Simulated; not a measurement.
Born–Oppenheimer molecular dynamics of Al₂H₈N₂O (13 atoms, charge 0, multiplicity 1). It starts at the highest image of a converged band. Of that band: The profile has 2 maxima (images 2, 7) with wells between them (image 6): this band takes more than one step, which may be the mechanism or a detour left from its start path. A vibrational analysis at the climbing image gives one clearly imaginary mode, 1323i cm⁻¹: a first-order saddle point.

Computed with RKS B3LYP-D4/def2-SVP.

| Item | Value |
| --- | --- |
| ensemble | NVE (velocity Verlet) |
| time step | 0.5 fs |
| steps asked | 200 |
| starting velocities drawn for | 300 K |
| seed | 2536 |

First frame:

```xyz
13
Properties=species:S:1:pos:R:3
Al 0.060 0.652 0.207
N -0.223 -0.089 1.976
H -1.033 -0.666 2.205
H 0.553 -0.389 2.566
H 1.444 0.454 -0.516
N -1.582 0.548 -0.807
H -2.195 -0.258 -0.664
H -1.502 0.660 -1.821
O -0.579 2.107 1.081
Al -2.176 2.234 0.219
H -3.411 1.782 1.127
H -2.296 3.421 -0.831
H -0.515 1.182 1.955
```

Problem. How far do the bonds stretch over the last three quarters of this one trajectory? (Pairs bonded in most of those frames.)

Solution. 
```tsv
bond	mean (Å)	spread (Å)	shortest	longest
Al1–N2	2.139	0.118	1.99	2.28
Al1–H5	1.587	0.021	1.55	1.62
Al1–N6	1.961	0.039	1.91	2.02
Al1–O9	1.715	0.018	1.67	1.73
Al1–Al10	2.641	0.020	2.61	2.67
N2–H3	1.024	0.010	1.00	1.04
N2–H4	1.024	0.015	1.00	1.05
N2–H13	1.031	0.041	0.97	1.09
N6–H7	1.025	0.025	0.99	1.06
N6–H8	1.027	0.020	1.00	1.06
N6–Al10	2.090	0.050	2.04	2.17
O9–Al10	1.797	0.057	1.71	1.87
Al10–H11	1.625	0.032	1.57	1.68
Al10–H12	1.597	0.021	1.56	1.63
```

Mean temperature of the second half: 334 K. The conserved energy stayed within 0.24 meV per atom of its start (net change 0.15 meV per atom), so the integration is sound. A run of 0.1 ps of so small a system gives no equilibrium averages. The orbitals stay closed-shell, which can raise the energy where a bond breaks towards radicals; this wasn't checked here.

Run time: 5.2 min on 4 threads of AMD EPYC 7R43 64-Core Processor (Zen 3) (shared host), peak memory 0.31 GiB.
